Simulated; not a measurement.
Born–Oppenheimer molecular dynamics of Cl2H3NSi (7 atoms, charge 0, multiplicity 1). It goes on from the last frame of an earlier run, with new velocities.

Computed with RHF/def2-SVP.

```json
{
 "ensemble": "NVT, Nosé–Hoover chain",
 "time step": "0.5 fs",
 "steps asked": "250",
 "set temperature": "300 K",
 "thermostat": "time constant 100 fs, chain length 3 (defaults)",
 "masses": "H 2.014 u",
 "seed": "569294"
}
```

Frames 0.5 fs apart, positions in Å.

Velocities at 90 fs (Å/ps):

```
Si -0.26 3.88 0.64
N -2.49 -4.44 0.48
H 19.27 1.28 -2.84
H -9.55 7.87 -4.98
Cl 0.84 0.70 -0.52
Cl 0.86 -2.27 -0.10
H -18.66 -4.92 6.44
```

```xyz
7
Properties=species:S:1:pos:R:3 time_fs=90 energy_less_start_eV=0.045 T=242
Si 0.080 -0.043 0.094
N -0.143 0.044 1.749
H -0.056 0.854 2.300
H -0.187 -0.817 2.305
Cl 1.994 0.014 -0.713
Cl -0.949 1.670 -0.612
H -0.625 -1.269 -0.486
7
Properties=species:S:1:pos:R:3 time_fs=90.5 energy_less_start_eV=0.040 T=250
Si 0.080 -0.041 0.094
N -0.144 0.042 1.749
H -0.046 0.855 2.299
H -0.192 -0.812 2.303
Cl 1.994 0.015 -0.713
Cl -0.949 1.669 -0.612
H -0.634 -1.271 -0.483
7
Properties=species:S:1:pos:R:3 time_fs=91 energy_less_start_eV=0.035 T=258
Si 0.079 -0.039 0.094
N -0.145 0.039 1.750
H -0.036 0.857 2.298
H -0.197 -0.807 2.299
Cl 1.994 0.015 -0.713
Cl -0.948 1.668 -0.612
H -0.641 -1.272 -0.479
7
Properties=species:S:1:pos:R:3 time_fs=91.5 energy_less_start_eV=0.032 T=263
Si 0.079 -0.037 0.094
N -0.146 0.036 1.750
H -0.026 0.859 2.298
H -0.201 -0.801 2.296
Cl 1.995 0.015 -0.714
Cl -0.948 1.666 -0.612
H -0.648 -1.271 -0.474
7
Properties=species:S:1:pos:R:3 time_fs=92 energy_less_start_eV=0.032 T=262
Si 0.078 -0.035 0.094
N -0.147 0.033 1.751
H -0.017 0.862 2.298
H -0.206 -0.795 2.293
Cl 1.995 0.016 -0.714
Cl -0.947 1.665 -0.612
H -0.654 -1.270 -0.468
7
Properties=species:S:1:pos:R:3 time_fs=92.5 energy_less_start_eV=0.036 T=256
Si 0.077 -0.034 0.094
N -0.148 0.030 1.751
H -0.007 0.865 2.297
H -0.210 -0.789 2.290
Cl 1.996 0.016 -0.714
Cl -0.946 1.664 -0.612
H -0.659 -1.267 -0.462
7
Properties=species:S:1:pos:R:3 time_fs=93 energy_less_start_eV=0.042 T=248
Si 0.077 -0.032 0.093
N -0.149 0.027 1.752
H 0.003 0.867 2.297
H -0.214 -0.785 2.288
Cl 1.996 0.016 -0.714
Cl -0.946 1.663 -0.612
H -0.663 -1.263 -0.455
7
Properties=species:S:1:pos:R:3 time_fs=93.5 energy_less_start_eV=0.047 T=241
Si 0.076 -0.030 0.093
N -0.150 0.025 1.753
H 0.013 0.869 2.296
H -0.219 -0.781 2.287
Cl 1.996 0.017 -0.714
Cl -0.945 1.661 -0.612
H -0.665 -1.258 -0.448
7
Properties=species:S:1:pos:R:3 time_fs=94 energy_less_start_eV=0.047 T=241
Si 0.075 -0.028 0.092
N -0.151 0.022 1.753
H 0.023 0.870 2.295
H -0.223 -0.780 2.288
Cl 1.996 0.017 -0.714
Cl -0.944 1.660 -0.612
H -0.667 -1.252 -0.440
7
Properties=species:S:1:pos:R:3 time_fs=94.5 energy_less_start_eV=0.040 T=252
Si 0.073 -0.026 0.091
N -0.151 0.021 1.754
H 0.032 0.870 2.293
H -0.228 -0.780 2.289
Cl 1.996 0.017 -0.714
Cl -0.944 1.659 -0.612
H -0.667 -1.246 -0.432
7
Properties=species:S:1:pos:R:3 time_fs=95 energy_less_start_eV=0.027 T=272
Si 0.072 -0.024 0.090
N -0.152 0.019 1.755
H 0.041 0.868 2.291
H -0.233 -0.782 2.293
Cl 1.997 0.018 -0.714
Cl -0.943 1.657 -0.612
H -0.666 -1.238 -0.423
7
Properties=species:S:1:pos:R:3 time_fs=95.5 energy_less_start_eV=0.010 T=299
Si 0.071 -0.023 0.089
N -0.152 0.018 1.755
H 0.050 0.866 2.289
H -0.238 -0.786 2.297
Cl 1.997 0.018 -0.714
Cl -0.942 1.656 -0.612
H -0.665 -1.229 -0.415
```

Of the whole run (125 fs, mean temperature of the second half 279 K): The conserved energy stayed within 0.13 meV per atom of its start (net change 0.027 meV per atom), so the integration is sound. A run of 0.12 ps of so small a system gives no equilibrium averages.

Time of the run: 6.4 min on 1 thread of Intel(R) Xeon(R) Platinum 8259CL CPU @ 2.50GHz (Skylake/Cascade Lake), on a shared host, peak memory 0.17 GiB.
